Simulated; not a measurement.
Species: Sg11+. Configuration: [Rn] 5f8 6d1 (not the ground configuration). All-electron calculation, scalar-relativistic Kohn-Sham, r2SCAN, spin-polarised, spherical densities, finite nucleus; open shells are filled with parallel spins first (spin-orbit coupling, left out, can overturn this in heavy ions); meta-GGA in the generalised Kohn-Sham scheme; Fermi nuclear charge, rms radius 5.97 fm (estimated from 0.836 A^(1/3) + 0.57 fm). Program: a radial shooting solver on a logarithmic mesh with Libxc functionals.

Local quantities along the radius. ELF = 1/(1 + alpha^2) is the electron localisation function; alpha = (tau - tau_W)/tau_unif compares the Pauli kinetic energy density with that of the uniform gas (summed over spins); s = |grad rho|/(2 (3 pi^2)^(1/3) rho^(4/3)) is the reduced gradient. tau is taken from the large components.

r (bohr)     ELF    alpha       s
0.000547   1.000  0.01300   1.276
0.0007295  1.000  0.01527   1.104
0.0009808  1.000  0.01854  0.9645
0.001308   0.999  0.02321  0.8609
0.001745   0.999  0.03035  0.7860
0.002327   0.998  0.04197  0.7376
0.003104   0.996  0.06229  0.7142
0.004173   0.990   0.1024  0.7154
0.005566   0.967   0.1846  0.7388
0.007423   0.880   0.3685  0.7716
0.009901   0.633   0.7622  0.7671
0.01331    0.367    1.312  0.6240
0.01775    0.375    1.291  0.3814
0.02368    0.606   0.8060  0.2836
0.03158    0.750   0.5771  0.3544
0.04212    0.644   0.7433  0.4653
0.05664    0.365    1.319  0.3982
0.07554    0.482    1.037  0.1977
0.1007     0.699   0.6565  0.2912
0.1344     0.486    1.028  0.4334
0.1807     0.381    1.274  0.1893
0.241      0.697   0.6586  0.2499
0.3214     0.538   0.9259  0.5068
0.4286     0.327    1.433  0.3201
0.5717     0.642   0.7475  0.3107
0.7686     0.492    1.017  0.4951
1.025      0.503   0.9946  0.5418
1.367      0.601   0.8155  0.9446
1.824      0.268    1.651   2.275
2.452      0.012    8.959   7.391
3.27       0.000    99.75   33.85

On this mesh the ELF has minima near r = 0.015, 0.065, 0.16, 0.43, 0.89 bohr, which separate the shells, and maxima near 0.032 (0.75), 0.10 (0.70), 0.24 (0.70), 0.57 (0.64), 1.4 (0.60).

Run time: the run behind this needed 0.39 s on one thread (processor not recorded).
